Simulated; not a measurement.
Values are calculated unless marked as measured or tabulated.
All-electron atom: the bohrium ion Bh+ in [Rn] 5f13.5 6d4.5 7s2 (fractional occupations, a model configuration). Code: a radial shooting solver on a logarithmic mesh with Libxc functionals. Model: scalar-relativistic Kohn-Sham, PBEsol, spin-polarised, spherical densities, finite nucleus; open shells are filled with parallel spins first (spin-orbit coupling, left out, can overturn this in heavy ions); Fermi nuclear charge, rms radius 5.97 fm (estimated from 0.836 A^(1/3) + 0.57 fm).

Unscreened Slater integrals over Kohn-Sham orbitals (cm^-1). They are taken over the spin-up orbitals.

integral    value
F0(6d,6d)  100020
F2(6d,6d)   52869
F4(6d,6d)   35154
F0(6d,7s)   83962
G2(6d,7s)   31264
F0(6d,5f)  125930
F2(6d,5f)   36519
F4(6d,5f)   18085
G1(6d,5f)   13980
G3(6d,5f)   11892
G5(6d,5f)  9390.8
F0(6d,6p)  116760
F2(6d,6p)   55688
G1(6d,6p)   61202
G3(6d,6p)   38399
F0(7s,7s)   75527
F0(7s,5f)   96077
G3(7s,5f)  4442.6
F0(7s,6p)   91531
G1(7s,6p)   10575
F0(5f,5f)  240680
F2(5f,5f)  121660
F4(5f,5f)   80577
F6(5f,5f)   59650
F0(5f,6p)  174590
F2(5f,6p)   71716
G2(5f,6p)   37999
G4(5f,6p)   29502
F0(6p,6p)  149590
F2(6p,6p)   81956

Derived for the open shells (J is the average intra-shell exchange parameter used in DFT+U). 5f: F4/F2 = 0.662, F6/F2 = 0.490, J = (286 F2 + 195 F4 + 250 F6)/6435 = 10170 cm^-1. 6d: Racah B = F2/49 - 5 F4/441 = 680.4 cm^-1, C = 35 F4/441 = 2790 cm^-1, C/B = 4.10, F4/F2 = 0.665, J = (F2 + F4)/14 = 6287 cm^-1.

Cost: the calculation behind this took 0.38 s on one thread (processor not recorded).
